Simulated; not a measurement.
The numbers below are computed, except where a source is named.
Trend from Tl3+ to U3+: ionisation energy by Delta-SCF between NIST ground configurations, and size. Level of theory: Dirac Kohn-Sham, BLYP, spin-unpolarised, spherical densities, point nucleus; open shells fill j = l - 1/2 first (a radial shooting solver on a logarithmic mesh with Libxc functionals).

\begin{tabular}{lrrrrrrr}
species & configuration & IE (eV) & NIST (eV) & kind & outermost & <r> outermost (bohr) & r at 0.001 e/bohr^3 (bohr) \\ \hline
Tl3+ & [Xe] 4f14 5d10 & 50.629 & 51.14 & exp. & 5d5/2 & 1.36 & 3.22 \\
Pb3+ & [Xe] 4f14 5d10 6s1 & 42.846 & 42.333 & exp. & 6s1/2 & 2.10 & 3.40 \\
Bi3+ & [Hg] & 45.463 & 45.4 & exp. & 6s1/2 & 2.02 & 3.47 \\
Po3+ & [Hg] 6p1 & 37.372 & 36 & theory & 6p1/2 & 2.22 & 3.62 \\
At3+ & [Hg] 6p2 & 39.886 & 39.650 & semi-emp. & 6p1/2 & 2.12 & 3.67 \\
Rn3+ & [Hg] 6p3 & 37.665 & 37 & theory & 6p3/2 & 2.24 & 3.74 \\
Fr3+ & [Hg] 6p4 & 39.984 & 39 & theory & 6p3/2 & 2.15 & 3.75 \\
Ra3+ & [Hg] 6p5 & 42.281 & 41 & theory & 6p3/2 & 2.07 & 3.74 \\
Ac3+ & [Rn] & 44.562 & 45 & semi-emp. & 6p3/2 & 1.99 & 3.71 \\
Th3+ & [Rn] 5f1 & 29.178 & 28.65 & exp. & 6p3/2 & 1.94 & 3.70 \\
Pa3+ & [Rn] 5f2 & 30.928 & 30.9 & semi-emp. & 6p3/2 & 1.89 & 3.66 \\
U3+ & [Rn] 5f3 & 32.552 & 37 & exp. & 6p3/2 & 1.85 & 3.63 \\
\end{tabular}

Reference values: NIST Atomic Spectra Database (exp. = measured, semi-emp. = semi-empirical, theory = theoretical value adopted there). Spin polarisation and multiplet splitting are left out, so open shells lie too high by an amount that depends on their filling.

Beside tabulated values, note that spin-unpolarised runs miss the spin-polarisation part of the exchange energy of open shells.

Time and hardware: 24 timed runs behind this took 0.16 to 0.2 s of wall time each (median 0.18 s), on one thread (processor not recorded).
